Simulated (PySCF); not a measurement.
Cost against size for one kind of job: GIAO PBE0/pcSseg-1 NMR shielding, non-relativistic, gas phase (PySCF); work: shieldings, ring-centre shieldings, charges and field gradients. Hardware: an Arm Neoverse V1 with one thread, on a shared host. The host was shared with other jobs, so the times are rough.

| species (SMILES) | atoms | electrons | basis functions | SCF cycles | wall time |
| --- | --- | --- | --- | --- | --- |
| [NH3+]c1ccccc1 | 15 | 50 | 159 | 13 | 19 s |
| CSc1occ(C)p1 | 15 | 76 | 185 | 14 | ? |
| CCC1=C(F)C=CBC=C1 | 20 | 72 | 220 | 14 | ? |
| COC/P=P\C1CCC1 | 21 | 86 | 227 | 15 | 47 s |
| Fc1ccc([PH+]2CCC2)cc1 | 22 | 88 | 249 | 14 | 68 s |

Estimate the withheld figures.

`CSc1occ(C)p1`: 37 s; `CCC1=C(F)C=CBC=C1`: 41 s.

Which species took longest, and how many times the shortest run?

`Fc1ccc([PH+]2CCC2)cc1`, at 68 s: about 3.6 times the shortest (19 s).

---

Cost against size for one kind of job: GIAO B3LYP/pcSseg-1 NMR shielding, non-relativistic, gas phase in PySCF 2.14.0, density-fitted response routines; work: shieldings. Hardware: one thread, Arm Neoverse V1 (shared host). Other jobs ran on the host; a repeat could differ by tens of per cent or more.

```csv
species (SMILES),atoms,electrons,basis functions,SCF cycles,wall time
COCC(C)C,18,50,162,12,19 s
C[C@@H]1C[SiH2]P[SiH2]1,17,72,178,12,23 s
C[SiH2]/C=C/[SiH2]P,17,72,178,13,23 s
C[Si@H]1C[Si@H](P)C1,17,72,178,12,21 s
C=C(C)[SiH2]P[SiH3],17,72,178,13,?
C=C[Si@@H](C)P[SiH3],17,72,178,12,20 s
```

Task: Estimate the withheld figures.

Result: `C=C(C)[SiH2]P[SiH3]`: 21 s.
